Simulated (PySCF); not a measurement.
C₆ coefficients of unlike pairs at TPSS

Calculated with PySCF 2.14 from the dipole response of each species, C₆(A,B) = (3/π) ∫ α_A(iu) α_B(iu) du, in atomic units, from isotropic polarisabilities. For ions this is the dispersion term alone; charge-induced terms of lower order in 1/R come first.

```csv
species,configuration,basis,relativity,α (bohr³),C₆ (like pair)
At,[Xe] 4f14 5d10 6s2 6p5 (2P),aug-cc-pVQZ-PP with ECP60MDF (7s7p5d3f2g),core potential,41.30,514.4
As+,[Ar] 3d10 4s2 4p2 (3P),aug-cc-pVTZ-DK (7s6p4d2f),spin-free X2C,16.74,101.5
Cr+,[Ar] 3d5 (6S),aug-cc-pwCVTZ-DK (10s9p7d4f3g),spin-free X2C,14.40,54.27
Sc,[Ar] 3d1 4s2 (2D),aug-cc-pVDZ-DK (7s6p4d2f),spin-free X2C,135.0,1696
```

Problem. Estimate C₆ for Sc with Cr+.

Solution. The integral gives 262.9. The combination rule 2 C_A C_B / (C_A α_B/α_A + C_B α_A/α_B) gives 266.9 and the geometric mean 303.3.

No spin-orbit coupling is included.

The other pairs:

```tsv
pair	C₆
Cr+, At	165.8
Sc, As+	346.4
Cr+, As+	73.28
As+, At	227.9
Sc, At	809.4
```
